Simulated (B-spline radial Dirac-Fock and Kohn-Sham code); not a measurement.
## Auger decay of the 3p3/2 hole in Cf²⁺

System: californium as Cf²⁺, configuration [Rn] 5f10, inside a Watson sphere of charge -2 and radius 2 Å (a model of the Madelung potential; inside it an electron's potential energy is raised by 14.4 eV).

The computed values come from an atomic code on a B-spline grid: independent-particle radiative and Coulomb Auger rates from relativistic LDA hole-state orbitals, with Dirac-Fock energies. Kinetic energies are configuration averages from the vacuum level; the two-hole energies are estimated from single-hole states.

```
transition  kinetic energy (eV)  width (meV)  share (%)
   M3-M5N6                285.0         2890       25.0
   M3-M5N7                303.6         3510       30.3
   M3-M5O1                424.1          336        2.9
   M3-M5O2                503.9          366        3.2
   M3-M5O3                589.6          344        3.0
   M3-N3N4               2791.4          214        1.9
   M3-N3N5               2854.7          274        2.4
   M3-N3N6               3247.9          214        1.9
   M3-N3N7               3264.9          243        2.1
   M3-N6N7               4020.6          259        2.2
```

Coster-Kronig rates are the weakest part of this model and often come out 1.5 to 2.5 times too large. The listed channels hold 75 % of the non-radiative rate. Summed by principal shells, of 11.6 eV in all: MMN 56.8 %, MNN 18.4 %, MMO 17.2 %, MNO 5.0 %, MMP 1.8 %, MNP 0.4 %.
